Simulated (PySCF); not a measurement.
# Spectroscopy problems

[PySCF 2.14: shielding tensors at PBE0/pcSseg-1 (GIAO); coordinates at the GFN2-xTB level; gas phase; relativity neglected; one averaged value for each set of equivalent atoms; one computed conformer]

Shifts are taken against calculated references (same method and geometry level): TMS for ¹H, ¹³C. Splittings of carbon signals by F and P are missing where no couplings were computed. Where no couplings were computed, multiplicities follow the n + 1 count of equivalent neighbours, and m marks all less simple cases (inequivalent or close neighbours, rings, F or P nearby). Shifts are as computed. Against solution values, carbons near 30 ppm lie about +3 ppm off and those near 130 ppm about +5 ppm; carbons on Cl a further +6 ppm. Of 1211 compounds with measured shifts, 218 miss one by over three times the rms of a fit or turn the order of signals round; such compounds aren't used in these exercises. Carbons bonded to Cl come out too deshielded.

Q: C$_{7}$H$_{7}$NO$_{2}$. ¹H NMR (500 MHz, computed): δ 8.60 (s, 1H), 8.56 (d, 1H), 7.82 (m, 1H), 7.77 (m, 1H), 2.64 (s, 3H). ¹³C{¹H} NMR (computed): δ 151.1 (C), 145.2 (C), 141.8 (CH), 134.1 (CH), 132.0 (CH), 129.1 (CH), 23.7 (CH3). Give a structure.

A: 3-Nitrotoluene (SMILES Cc1cccc([N+](=O)[O-])c1). Rings plus π bonds: 5 (1 ring in the answer). 7 carbon signals for 7 carbons: no two carbons are equivalent. Carbon types of the structure: 2 × C, 4 × CH, 1 × CH3, which accounts for all hydrogens. δC 151.1: aromatic carbon bearing nitrogen; an ipso carbon deshielded by its heteroatom. δC 145.2: substituted aromatic carbon. δC 141.8, 134.1, 132.0, 129.1: aromatic CH. δH 8.60, 8.56, 7.82, 7.77: hydrogen on an aromatic CH; the ring current deshields protons in the ring plane.

This is the structure that produced the data.

Q: C$_{3}$H$_{2}$ClF$_{5}$. ¹H NMR (400 MHz, computed): δ 4.03 (m, 2H). ¹³C{¹H} NMR (computed): δ 128.2 (C), 121.7 (C), 49.0 (CH2). Identify the compound.

A: 3-chloro-1,1,1,2,2-pentafluoropropane. The formula gives 0 degrees of unsaturation. 3 carbon signals for 3 carbons: no two carbons are equivalent. Carbon types of the structure: 2 × C, 1 × CH2, which accounts for all hydrogens. δC 128.2: CF3 carbon; 3 electronegative neighbours deshield it. δC 121.7: fully substituted sp3 carbon bonded to 2 F; 2 electronegative neighbours deshield it. δC 49.0: sp3 CH2 bonded to Cl; the inductive effect lowers its shielding. δH 4.03: hydrogen on an sp3 CH2 bonded to Cl; its carbon carries Cl, an electronegative neighbour.

This is the structure that produced the data.

Of two timed runs behind this (PBE0/pcSseg-1 NMR shielding; inputs of 11 to 17 atoms), the shorter took 20 s of wall time and the longer 40 s, on one thread of Arm Neoverse V1 (where recorded). Some hosts were shared, so the times are rough.
